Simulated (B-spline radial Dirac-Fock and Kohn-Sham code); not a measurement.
**Scattering functions of No⁵⁺**

System: No⁵⁺ in the configuration [Rn] 5f11.

These are calculated numbers from a radial finite-basis atomic code; the model is Dirac-Fock orbitals of the configuration average with a finite nucleus. f₀ is the Fourier transform of the spherical electron density, S the Waller-Hartree incoherent function, and s = sin θ/λ. The electron scattering factor follows from the Mott-Bethe formula f_e = 0.023934 Å⁻¹·(Z − f₀)/s².

| s (Å⁻¹) | f₀ | S | f_e (Å) |
| --- | --- | --- | --- |
| 0 | 97.000 | 0.000 | – |
| 0.05 | 96.259 | 0.758 | 54.958 |
| 0.1 | 94.130 | 2.791 | 18.835 |
| 0.15 | 90.865 | 5.543 | 11.844 |
| 0.2 | 86.813 | 8.485 | 9.087 |
| 0.25 | 82.339 | 11.329 | 7.529 |
| 0.3 | 77.762 | 14.019 | 6.446 |
| 0.35 | 73.318 | 16.587 | 5.604 |
| 0.4 | 69.150 | 19.057 | 4.914 |
| 0.45 | 65.325 | 21.419 | 4.335 |
| 0.5 | 61.855 | 23.660 | 3.843 |
| 0.6 | 55.883 | 27.796 | 3.066 |
| 0.7 | 50.954 | 31.588 | 2.493 |
| 0.8 | 46.805 | 35.118 | 2.064 |
| 0.9 | 43.251 | 38.402 | 1.736 |
| 1 | 40.162 | 41.460 | 1.480 |
| 1.1 | 37.440 | 44.318 | 1.277 |
| 1.2 | 35.005 | 46.982 | 1.114 |
| 1.4 | 30.750 | 51.671 | 0.870 |
| 1.6 | 27.075 | 55.485 | 0.700 |
| 1.8 | 23.870 | 58.615 | 0.577 |
| 2 | 21.136 | 61.316 | 0.484 |
| 2.5 | 16.353 | 67.123 | 0.328 |
| 3 | 13.747 | 72.052 | 0.235 |
| 3.5 | 12.055 | 76.072 | 0.176 |
| 4 | 10.567 | 79.187 | 0.137 |
| 5 | 7.897 | 83.510 | 0.090 |
| 6 | 6.108 | 86.450 | 0.064 |

f₀ starts at the number of electrons, 97, and has fallen to half at s ≈ 0.76 Å⁻¹. The sum of ⟨r²⟩ over the electrons is 40.63 bohr². For an ion f_e diverges as s goes to zero, because of the net charge.
